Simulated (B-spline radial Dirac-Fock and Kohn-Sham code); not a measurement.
# Atomic radium: differential elastic cross section for positrons at 288 eV

The computed values come from a radial B-spline solver: relativistic (Dirac) partial waves in the static field of the Dirac-Fock atom, without polarisation or absorption potentials. Below a few hundred eV the neglected polarisation potential matters, most of all at small angles.

The run's input, task.json:

```json
{"items": [{
  "Z": 88,
  "q": 0,
  "cfg": [[1, 0, 2], [2, 0, 2], [2, 1, 6], [3, 0, 2], [3, 1, 6], [3, 2, 10], [4, 0, 2], [4, 1, 6], [4, 2, 10], [4, 3, 14], [5, 0, 2], [5, 1, 6], [5, 2, 10], [6, 0, 2], [6, 1, 6], [7, 0, 2]],
  "A": 226,
  "rrms": 5.7211,
  "do": "elastic",
  "energies": [[288.0, 1]],
  "theta": [0, 10, 20, 30, 40, 50, 60, 70, 80, 90, 100, 110, 120, 130, 140, 150, 160, 170, 180]
}]}
```

Command: `python xray2_run.py task.json out`

| θ (°) | dσ/dΩ (a₀²/sr) |
| --- | --- |
| 0 | 373 |
| 10 | 56.2 |
| 20 | 8.33 |
| 30 | 2.75 |
| 40 | 1.36 |
| 50 | 0.779 |
| 60 | 0.495 |
| 70 | 0.341 |
| 80 | 0.250 |
| 90 | 0.192 |
| 100 | 0.154 |
| 110 | 0.129 |
| 120 | 0.110 |
| 130 | 0.0974 |
| 140 | 0.0882 |
| 150 | 0.0818 |
| 160 | 0.0776 |
| 170 | 0.0752 |
| 180 | 0.0744 |

The total elastic cross section is 26.5 a₀², the first transport cross section 2.86 a₀² and the second, weighted with (3/2) sin²θ, 5.14 a₀². The mean deflection is ⟨1 − cos θ⟩ = 0.108, and 2.8 % of the collisions scatter beyond 90°.

Phase shifts modulo π (rad) for κ = −1 to −5: -1.123, 0.063, 0.919, 1.522, -1.196.
